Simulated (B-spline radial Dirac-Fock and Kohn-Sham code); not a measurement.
These are calculated numbers from a radial finite-basis atomic code; the model is ΔSCF Dirac-Fock with Breit, self-energy and vacuum polarisation, finite nucleus, configuration average. No correlation.

Q: Identify the element and charge state from the binding energies below (tabulated ground configuration; the least bound level is included).

| level | binding energy (eV) |
| --- | --- |
| K | 61388.8 |
| L1 | 10556.6 |
| M2 | 2241.2 |
| N2 | 463.0 |
| N5 | 250.9 |
| O2 | 85.18 |
| N6,7 | 64.77 |

A: Yb⁴⁺: Z = 70 with 66 electrons, [Xe] 4f12. The hydrogen-like estimate √(E/Ry) = 67.2 for the K level lies 2.8 below Z (screening lowers it, relativity raises it); the outermost level, at 64.77 eV, points to the charge.

Q: Identify the element and charge state from the binding energies below (tabulated ground configuration; the least bound level is included).

| level | binding energy (eV) |
| --- | --- |
| K | 66125.1 |
| L1 | 14996.6 |
| L2 | 14536.6 |
| L3 | 13465.6 |
| M1 | 6111.2 |

A: Yb⁵⁸⁺: Z = 70 with 12 electrons, [Ne] 3s2. The hydrogen-like estimate √(E/Ry) = 69.7 for the K level lies 0.3 below Z (screening lowers it, relativity raises it); the outermost level, at 6111.2 eV, points to the charge.

Q: An atom or ion in its tabulated ground configuration has these computed binding energies (the last is its least bound level). Which is it?

```csv
level,binding energy (eV)
L2,16659.0
M2,4261.3
M3,3709.3
N5,871.8
N7,575.7
O1,543.7
"O2,3",467.5
```

A: Po¹⁸⁺: Z = 84 with 66 electrons, [Kr] 4d10 4f14 5s2 5p4.

Q: An atom or ion in its tabulated ground configuration has these computed binding energies (the last is its least bound level). Which is it?

```tsv
level	binding energy (eV)
K	1468.4
L1	211.5
L2,3	181.9
```

A: Mg⁵⁺: Z = 12 with 7 electrons, [He] 2s2 2p3. The hydrogen-like estimate √(E/Ry) = 10.4 for the K level lies 1.6 below Z; the outermost level, at 181.9 eV, points to the charge.
